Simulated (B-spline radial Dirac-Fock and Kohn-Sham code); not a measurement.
Compton profile of Rn⁶⁵⁺

System: radon as Rn⁶⁵⁺, [Ar] 3d3.

Input file task.json (cfg lists n, l and occupation; rrms is the nuclear radius in fm):

```json
{"items": [{
  "Z": 86,
  "q": 65,
  "cfg": [[1, 0, 2], [2, 0, 2], [2, 1, 6], [3, 0, 2], [3, 1, 6], [3, 2, 3]],
  "A": 222,
  "rrms": 5.6915,
  "do": ["scatter"],
  "s": [0.0, 0.08, 0.1, 0.12, 0.14, 0.17, 0.21, 0.25, 0.3, 0.36, 0.44, 0.52, 0.63, 0.76, 0.91, 1.1, 1.32, 1.59, 1.91, 2.3, 2.77, 3.33, 4.01],
  "pz": [0, 0.1, 0.15, 0.21, 0.31, 0.46, 0.67, 0.97, 1.4, 2.1, 3.0, 4.4, 6.5, 9.5, 14.0, 20.0, 29.0, 43.0, 63.0, 92.0, 130.0],
  "hv_scatter": [1000, 2000, 5000, 8047.8, 17479.3, 50000, 200000, 500000]
}]}
```

Command: `python xray_run.py task.json out`

Method: the impulse approximation on Dirac-Fock orbitals of the configuration average with a finite nucleus. Computed with a radial B-spline solver. pz is in atomic units of momentum; subshell profiles are per electron, for a selection of subshells; open shells are spread over both j values by their weights.

```
 pz   J total   J 2p1/2   J 3p1/2   J 3p3/2   J 3d5/2
4.4    0.5387    0.0141    0.0343    0.0368    0.0250
6.5    0.4886    0.0140    0.0320    0.0336    0.0248
9.5    0.3987    0.0139    0.0254    0.0251    0.0237
 14    0.2700    0.0132    0.0131    0.0111    0.0191
 20    0.1633    0.0115   0.00357   0.00285    0.0107
 29   0.08888   0.00807   0.00150   0.00190   0.00311
 43   0.03812   0.00368   0.00114   0.00107  0.000390
 63   0.01403   0.00107  0.000371  0.000242  2.81e-05
 92  0.004756  0.000217  7.28e-05  3.17e-05  1.41e-06
130  0.001596  4.27e-05  1.37e-05  3.86e-06    < 1e-6
```

Question: What is the peak value J(0), and which subshell contributes most to it?

Answer: J(0) = 0.5833. The 3p3/2 subshell gives the largest part, 26 %.

Mean momentum ⟨p⟩ by subshell (a.u.): 1s1/2 98.3, 2s1/2 35.3, 2p1/2 46.0, 2p3/2 38.5, 3s1/2 18.9, 3p1/2 22.3, 3p3/2 20.2, 3d3/2 24.0, 3d5/2 23.3.
